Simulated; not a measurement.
Values are calculated unless marked as measured or tabulated.
Problem. The mean radii <r> (bohr) of the occupied orbitals of an atom or ion are listed with their occupations. Code: a radial shooting solver on a logarithmic mesh with Libxc functionals. Model: scalar-relativistic Kohn-Sham, PBE, spin-unpolarised, spherical densities, finite nucleus; Fermi nuclear charge, rms radius of each element as measured or else 0.836 A^(1/3) + 0.57 fm.

| orbital | occ. | <r> |
|---|---|---|
| 1s | 2 | 0.01181 |
| 2s | 2 | 0.04950 |
| 2p | 6 | 0.04751 |
| 3s | 2 | 0.1281 |
| 3p | 6 | 0.1346 |
| 3d | 10 | 0.1231 |
| 4s | 2 | 0.2748 |
| 4p | 6 | 0.3003 |
| 4d | 10 | 0.3102 |
| 4f | 14 | 0.2994 |
| 5s | 2 | 0.5558 |
| 5p | 6 | 0.6311 |
| 5d | 10 | 0.7261 |
| 6s | 2 | 1.203 |
| 6p | 6 | 1.499 |
| 5f | 11 | 1.004 |
| 7s | 1 | 3.018 |
| 7p | 2 | 4.039 |

Name the element and its charge.

Solution. Z = 101, mendelevium, charge +1: Md+ in [Rn] 5f11 7s1 7p2. The 1s radius gives Z: for a bare nucleus <r> = (2 gamma + 1)/(2Z) with gamma = sqrt(1 - (Z/c)^2), 0.01164 bohr for Z = 101, and screening makes it slightly larger (0.01181 here). The occupations add up to 100, and the charge is Z minus that.

The calculation behind this took 0.16 s on one thread (processor not recorded).
